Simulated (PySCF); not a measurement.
One of the candidates below gave these computed data.

All candidates are C2H10BN.

* Valence photoelectron: vertical ionisation energy: 10.14 eV [ΔSCF PBE0/def2-SVPD]
* Triplet: lowest triplet excitation (Tamm–Dancoff): 6.59 eV [TDA PBE0/def2-SVPD]
* UV, first state: lowest singlet excitation: 6.70 eV (185 nm, f = 0.019) [TDDFT PBE0/def2-SVPD]
* Couplings: largest of the computed one-bond spin–spin couplings (means over like bonds): 13C–1H +145.5 (×6), 11B–1H +110.3 (×3), 15N–1H -72.2, 15N–13C -6.6 (×2), 15N–11B -3.9 Hz [B3LYP/pcJ-1, spin–dipole term left out for some pairs]
* XPS: B1s 193.6, C1s 292.3 (×2), N1s 407.2 eV [ΔSCF SCAN, pcX-2 on the ionised atom, pcseg-1 elsewhere, spin-free X2C]
* UV, strongest line: among the 10 lowest singlet transitions: S8 at 8.25 eV (150 nm, f = 0.066) [TDDFT PBE0/def2-SVPD]
* Dipole: 5.16 D [PBE0/def2-SVPD]
* Polarisability: 54.6 au [PBE0/def2-SVPD]
* Rotational structure: rotational constants A, B, C: 8.192, 7.703, 4.631 GHz [PBE0-D3(BJ)/def2-SVP]

The electronic properties come from PySCF, for the isolated species, density fitting. Levels stand in brackets. Isolated species at its PBE0-D3(BJ)/def2-SVP geometry, gas phase.

Question: Which candidate is it?
A. `[BH3-][NH+](C)C`
B. `C[BH-](C)[NH3+]`
C. `CC[BH2-][NH3+]`

Answer: A. It is `[BH3-][NH+](C)C`. Numbering: `[BH3-:1][NH+:2]([CH3:3])[CH3:4]`. The couplings run between: +145.5 Hz, N-methyl carbon [C3] and its hydrogen (with 5 like pairs); +110.3 Hz, four-coordinate boron [B1] and its hydrogen (with 2 like pairs); -72.2 Hz, nitrogen bonded to B, 2 C and H [N2] and its hydrogen; -6.6 Hz, nitrogen bonded to B, 2 C and H [N2] and N-methyl carbon [C3] (with 1 like pair); -3.9 Hz, nitrogen bonded to B, 2 C and H [N2] and four-coordinate boron [B1]. The core levels belong to: B1s 193.6 eV, four-coordinate boron [B1]; C1s 292.3 eV, N-methyl carbon [C3/C4]; N1s 407.2 eV, nitrogen bonded to B, 2 C and H [N2]. The first electron is taken from the HOMO, whose largest Löwdin shares are 0.41 on the four-coordinate boron, 0.23 on a B–H hydrogen, 0.22 on a B–H hydrogen and 0.04 on the nitrogen bonded to B, 2 C and H. The optimised geometry has point group Cs and is an asymmetric top.

The others, at the same levels:
- `C[BH-](C)[NH3+]` fails: its computed core binding energies are B1s 193.9, C1s 289.0 (×2), N1s 407.8 eV, lowest singlet excitation is 6.01 eV (206 nm, f = 0.002) (against 6.70 eV) and vertical ionisation energy is 9.51 eV (against 10.14 eV).
- `CC[BH2-][NH3+]` fails: its computed core binding energies are B1s 193.8, C1s 289.1, C1s 290.1, N1s 407.9 eV, lowest singlet excitation is 6.07 eV (204 nm, f = 0.004) (against 6.70 eV) and vertical ionisation energy is 9.50 eV (against 10.14 eV).

Each candidate is one conformer, not necessarily the lowest. The conformers computed, where there is a choice (atom-mapped SMILES and torsion angles):
- `[CH3:1][CH2:2][BH2-:3][NH3+:4]`: C1–C2–B3–N4 -62°

Timing: 8 timed runs behind this (inputs of 14 atoms) took 8.4 to 62 s of wall time each (median 29 s), on one thread (processor not recorded). For example: PBE0-D3(BJ)/def2-SVP geometry optimisation, 8.4 s; B3LYP/pcJ-1 indirect spin-spin coupling, 13 s; TDDFT PBE0/def2-SVPD (3 runs), 28 to 62 s each. This isn't a like-for-like benchmark.
